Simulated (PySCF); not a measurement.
GeH2Cl2, SMILES [Cl][GeH2][Cl]. Heavy atoms are numbered as in [GeH2:1]([Cl:2])[Cl:3]. Hydrogens are named by the atom that carries them.

Coordinates come from a B3LYP-D3(BJ)/def2-TZVP optimisation.

The numbers are results of B3LYP/def2-TZVPD (PySCF), not measurements.

Mulliken values depend strongly on the basis, most of all with diffuse functions as here. Atomic charges (e), one atom of each kind:

```json
[
 {"atom": "Ge1 (GeH2)", "Mulliken": "0.70", "meta-Löwdin": "0.69", "IAO": "…"},
 {"atom": "Cl2", "Mulliken": "-0.34", "meta-Löwdin": "-0.29", "IAO": "…"},
 {"atom": "H on Ge1", "Mulliken": "-0.01", "meta-Löwdin": "-0.05", "IAO": "…"}
]
```

### Question
What belongs in the gaps? (Estimate from the structure and the level; the computed values follow.)

### Answer

- Ge1 (GeH2), IAO: 0.77
- Cl2, IAO: -0.30
- H on Ge1, IAO: -0.08
